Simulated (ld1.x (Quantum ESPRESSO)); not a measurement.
Logarithmic derivatives: Cf (Z = 98), TM

```json
{
 "Element": "californium",
 "Generator": "ld1.x (Quantum ESPRESSO) 7.5",
 "Type": "norm-conserving Troullier–Martins (Kleinman–Bylander form)",
 "Functional": "LDA (PZ)",
 "Relativity": "scalar-relativistic",
 "Frozen core": "[Xe] 4f14 5d10",
 "Valence charge": "20",
 "Reference configuration": "5f10 6s2 6p6 6d0 7s0 7p0 (charge +2)",
 "Partial waves": "6p (bound): rc 2.85 bohr; 6d (bound, empty): rc 3.50 bohr; 5f (bound): rc 0.90 bohr; 6s (bound): rc 1.30 bohr",
 "Local potential": "the s channel",
 "Core correction": "a·sin(br)/r model core inside 0.55 bohr"
}
```

The phase is arctan(r·u′/u) with u = r·R(r), unwrapped; energies in Ry, scanned from -7 to 5 Ry. A pole is an energy at which the radial function vanishes at the test radius. The pseudo phase is shifted by a multiple of π to meet the all-electron one at the reference energy, and phase errors are pseudo minus all-electron; the curves can meet again beyond the range given. Levels narrower than the energy grid can be missing from the lists of poles.

**Question.** For each channel, where are the poles, and over which energies does the pseudopotential scatter like the atom?

**Answer.**

| channel | radius (bohr) | reference energy (Ry) | poles, all-electron | poles, pseudo | unbroken range about the reference energy with phases within 0.05 rad | phase error 1 Ry above the reference energy (rad) |
| --- | --- | --- | --- | --- | --- | --- |
| s | 3.79 | -5.22 | -0.45, 3.90 | -0.48, 3.74 | below 1.0 | -0.000 |
| p | 3.79 | -2.85 | -2.83, 0.69 | -2.83, 0.55, 4.77 | below -0.9 | -0.001 |
| d | 3.79 | -0.98 | -0.71, 2.50 | -0.71, 2.44 | below 3.9 | -0.001 |
| f | 3.79 | -1.37 | -1.35, 1.30 | -1.35, 1.32 | below 2.6 | +0.001 |

Phases in the p channel:

```csv
E (Ry),all-electron,pseudo
-7.00,1.462,1.462
-6.48,1.456,1.456
-5.96,1.450,1.450
-5.44,1.443,1.443
-4.92,1.434,1.434
-4.40,1.422,1.422
-3.88,1.407,1.407
-3.36,1.382,1.381
-2.84,-1.487,-1.487
-2.32,-1.789,-1.790
-1.80,-1.862,-1.863
-1.28,-2.025,-2.033
-0.76,-2.865,-2.979
-0.24,-4.365,-4.413
0.28,-4.628,-4.653
0.80,-4.730,-4.756
1.32,-4.804,-4.844
1.84,-4.895,-4.994
2.36,-5.104,-5.747
2.88,-6.419,-7.457
3.40,-7.529,-7.700
3.92,-7.708,-7.784
4.44,-7.779,-7.831
4.96,-7.822,-7.867
```

Run time: the run behind this needed 3.6 s of wall time on one thread (processor not recorded).
